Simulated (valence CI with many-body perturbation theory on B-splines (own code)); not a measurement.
Results of a calculation; reference values are marked as such.
**Hs XXVII: magnetic and hyperfine properties of the levels**

Method: configuration interaction combined with many-body perturbation theory (CI+MBPT): four valence electrons over a frozen Dirac-Fock core [Xe] 4f14 5d10, radial functions for each j: 8 s, 8 p, 9 d, 9 f, 6 g, 3 h, 2 i, with the one-electron correlation potential Σ1, the two-electron term Σ2, the three-electron term Σ3, Breit, model QED; selected CI, second order for the rest, scaled by the run's own slope (own B-spline code, finite nucleus).

No measured spectrum was set against this ion. As an estimate, large intervals hold to a few tenths of a per cent, small ones and those within an open d or f shell to about a per cent. Core correlation moves these levels by up to 13000 cm⁻¹, and in measured spectra 5 to 20 % of such shifts remained as error; rates that hang on mixing are uncertain with them. The start configuration was taken from a lighter ion of the sequence.

A/g_I is the dipole constant over the nuclear g factor μ/I (μ in nuclear magnetons, uniformly magnetised nucleus), B/Q the quadrupole constant per barn. Both hold the static response of the core; the bare values leave it out. Large factors of s and p1/2 electrons are usually good to 5 to 10 %; those of open d and f shells near neutrality can be off by tens of per cent, and small factors of p3/2, d and f electrons come from cancelling terms and can be off by a factor of two or in sign, in half-filled shells by more. B is blank for J = 1/2, where it vanishes, and for nearly pure S terms. Energies count from the lowest level. Levels with J = 0 are left out.

Levels are named by their leading jj configuration (3d3/2^4 stands for four electrons in 3d with j = 3/2), which in mixed levels can hold well under half, so a name can repeat and another be missing. Letters in brackets count levels of one name in rising energy.

| Level | E (cm⁻¹) | g | A/g_I (MHz) | A/g_I bare | B/Q (MHz/b) | B/Q bare |
| --- | --- | --- | --- | --- | --- | --- |
| (5f5/2^3 6s) J=4 | 0.0 | 0.667 | -134000 | -127000 | 967 | 801 |
| (5f5/2^3 6s) J=5 | 11328 | 0.944 | 123000 | 117000 | 718 | 589 |
| (5f5/2^2 6s^2) J=4 | 11727 | 0.837 | 3670 | 3990 | 5230 | 4120 |
| (5f5/2^2 6s^2) J=2 | 25768 | 0.776 | 3780 | 3690 | -2990 | -2300 |
| (5f5/2^3 6s) J=1 | 26709 | 0.364 | -339000 | -323000 | -170 | -142 |
| (5f5/2^3 6s) J=2 [a] | 31485 | 1.158 | 307000 | 292000 | 860 | 618 |
| (5f5/2^4) J=4 | 35503 | 0.743 | 5800 | 4620 | -3560 | -2640 |
| (5f5/2^3 6s) J=2 [b] | 41108 | 0.542 | -204000 | -195000 | -907 | -688 |
| (5f5/2^3 6s) J=3 | 47812 | 1.049 | 204000 | 194000 | 966 | 743 |
| (5f5/2^2 5f7/2 6s) J=6 [a] | 49337 | 1.070 | 92900 | 88900 | 2300 | 1560 |
| (5f5/2^2 5f7/2 6s) J=5 [a] | 52666 | 0.949 | -51300 | -48000 | 1200 | 767 |
| (5f5/2^4) J=2 | 54425 | 0.861 | 4710 | 4710 | 3530 | 2720 |
| (5f5/2 5f7/2 6s^2) J=5 | 61435 | 1.026 | 2830 | 3360 | 6220 | 4570 |
| (5f5/2^2 5f7/2 6s) J=4 [a] | 63367 | 0.969 | -68100 | -63800 | -2560 | -2030 |
| (5f5/2^2 5f7/2 6s) J=2 [a] | 66096 | 1.368 | 156000 | 150000 | -2830 | -2290 |
| (5f5/2^2 5f7/2 6s) J=3 [a] | 67024 | 1.099 | 67700 | 65200 | -4380 | -3370 |
| (5f5/2^2 5f7/2 6s) J=5 [b] | 68703 | 1.062 | 97700 | 93500 | -1510 | -1150 |
| (5f5/2^2 5f7/2 6s) J=7 [a] | 69782 | 1.109 | 83300 | 80100 | 5810 | 4060 |
| (5f5/2 5f7/2 6s^2) J=3 | 69876 | 1.082 | 2580 | 3140 | -1840 | -1540 |
| (5f5/2 5f7/2 6s^2) J=4 | 69932 | 1.066 | 2720 | 3380 | 935 | 538 |
| (5f5/2^3 5f7/2) J=5 [a] | 73191 | 0.939 | 3580 | 3620 | -2050 | -1570 |
| (5f5/2^2 5f7/2 6s) J=1 [a] | 77081 | 1.007 | -235000 | -222000 | -2230 | -1650 |
| (5f5/2^2 5f7/2 6s) J=6 [b] | 77361 | 0.933 | -72900 | -68600 | 6450 | 4700 |
| (5f5/2^2 5f7/2 6s) J=4 [b] | 77914 | 1.144 | 118000 | 113000 | -1830 | -1530 |
| (5f5/2^2 5f7/2 6s) J=2 [b] | 78849 | 1.117 | 31100 | 30500 | -607 | -446 |
| (5f5/2^2 5f7/2 6s) J=3 [b] | 81066 | 1.011 | 21900 | 21400 | 299 | 229 |
| (5f5/2^2 5f7/2 6s) J=4 [c] | 81584 | 1.114 | 125000 | 119000 | 899 | 634 |
| (5f5/2^2 5f7/2 6s) J=8 | 83292 | 1.128 | 88700 | 85400 | 9560 | 6740 |
| (5f5/2^3 5f7/2) J=4 [a] | 85209 | 0.973 | 3230 | 3840 | -4210 | -3070 |
| (5f5/2 5f7/2 6s^2) J=6 | 86323 | 1.045 | 2700 | 3450 | 7310 | 5290 |
| (5f5/2^2 5f7/2 6s) J=3 [c] | 87001 | 1.061 | -6370 | -5190 | 462 | 238 |
| (5f5/2^3 5f7/2) J=1 | 87110 | 0.227 | 12300 | 8730 | 908 | 645 |
| (5f5/2 5f7/2 6s^2) J=2 | 89008 | 1.181 | 2030 | 2820 | -2800 | -2270 |
| (5f5/2^3 5f7/2) J=6 | 89954 | 1.019 | 2830 | 3500 | 4320 | 3080 |
| (5f5/2^2 5f7/2 6s) J=2 [c] | 90531 | 1.146 | 84500 | 81400 | -188 | -150 |
| (5f5/2^2 5f7/2 6s) J=7 [b] | 90818 | 0.957 | -68500 | -64200 | 11100 | 8070 |
| (5f5/2^2 5f7/2 6s) J=1 [b] | 92381 | 1.306 | -303 | 1580 | -1260 | -988 |
| (5f5/2^2 5f7/2 6s) J=6 [c] | 93317 | 1.148 | 112000 | 107000 | 3670 | 2400 |

The calculation behind this needed 6.8 min of wall time on one thread of Intel Xeon at 2.3 GHz. The host was shared with other jobs.
